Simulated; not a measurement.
Species: C₃H₁₁GaO, net charge 0, singlet state. 
Geometry from a B3LYP-D3(BJ)/def2-TZVP optimisation:
```xyz
16

Ga     0.0481     0.0665    -0.2484
C     -0.1561     2.0469    -0.2810
C      1.8828    -0.7306    -0.1507
C     -1.4570    -1.0871    -0.8926
H      0.0267     2.4308    -1.2882
H      0.5548     2.5321     0.3903
H     -1.1644     2.3485     0.0085
H      2.3727    -0.6674    -1.1260
H      1.8608    -1.7875     0.1273
H      2.5207    -0.1968     0.5585
H     -1.4951    -1.0802    -1.9851
H     -1.3412    -2.1293    -0.5839
H     -2.4264    -0.7249    -0.5404
O     -0.4035    -0.3091     1.9652
H     -1.1457    -0.9244     2.0145
H      0.3569    -0.7640     2.3483
```

Wanted: vertical ionisation energy (to the doublet state of charge +1; each state is the SCF solution reached for its spin), in eV. Correlated levels leave the core frozen unless marked. UHF or UKS for open shells. Spin-orbit coupling is left out. The frozen core is the preceding noble-gas configuration, with the filled d and f shells of earlier blocks. Non-relativistic. CBS(X,Y): correlation extrapolated as X^-3; Hartree-Fock from the larger set. [CCSD(T)-MP2]/basis is that difference in the basis named.

```
level                                                          program  vertical ionisation energy (eV)
-------------------------------------------------------------  -------  -------------------------------
B3LYP/def2-TZVPD                                               unnamed                             8.83
PBE0/def2-TZVPD                                                unnamed                             8.84
wB97X-V/def2-TZVPD                                             unnamed                             9.08
SCS-MP2/aug-cc-pVDZ                                            unnamed                             9.16
SCS-MP2/aug-cc-pVTZ                                            unnamed                             9.28
CCSD/aug-cc-pVTZ                                               unnamed                             9.15
RI-MP2/CBS(aug-cc-pVTZ,aug-cc-pVQZ)+[CCSD(T)-MP2]/aug-cc-pVTZ  unnamed                             9.25
```
